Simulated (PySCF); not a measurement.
C2H4AlClO2 (SMILES CC(=O)[O][AlH][Cl]), singlet, geometry from GFN2-xTB (such geometries of metal compounds can be far from the true shape).

Input for PySCF:
```python
from pyscf import gto, scf, dft, solvent

mol = gto.M(
    atom='''
Al    1.00491175    0.02898699    0.78737544
Cl    0.18348354    0.57033855    2.54858598
H     2.46869525   -0.23147191    0.53933919
O     0.07808002   -0.15765738   -0.58852285
C    -0.60151936   -0.48198680   -1.69625012
C    -0.89916732    0.70235533   -2.57648767
O    -0.92210485   -1.61040392   -1.92632384
H    -1.46109093    0.38167112   -3.44838316
H     0.03662110    1.16345806   -2.88544767
H    -1.47097971    1.43603598   -2.01215024
''',
    basis='6-31g',
    verbose=4,
)

mf = dft.RKS(mol)
mf.xc = 'm062x'
mf = mf.PCM()
mf.with_solvent.method = 'C-PCM'
mf.with_solvent.eps = 35.688
mf.kernel()
mf.analyze()
```

Problem. Predict the dipole moment from M062X/6-31G, C-PCM(acetonitrile) run with PySCF.

Solution. 3.86 D

Problem. What is the computed nuclear repulsion energy (M062X/6-31G, C-PCM(acetonitrile))?

Solution. 322.9585 Eh

Problem. What is the computed HOMO energy (M062X/6-31G, C-PCM(acetonitrile))?

Solution. -9.69 eV

Problem. Predict the number of basis functions from M062X/6-31G, C-PCM(acetonitrile).

Solution. 70

Problem. Estimate the HOMO-LUMO gap that M062X/6-31G, C-PCM(acetonitrile) returns for this input.

Solution. 9.75 eV

Problem. Predict the total energy from M062X/6-31G, C-PCM(acetonitrile).

Solution. -25348.6301 eV

Problem. Roughly what does it cost on one core?

Solution. around 25 core-seconds (rough).
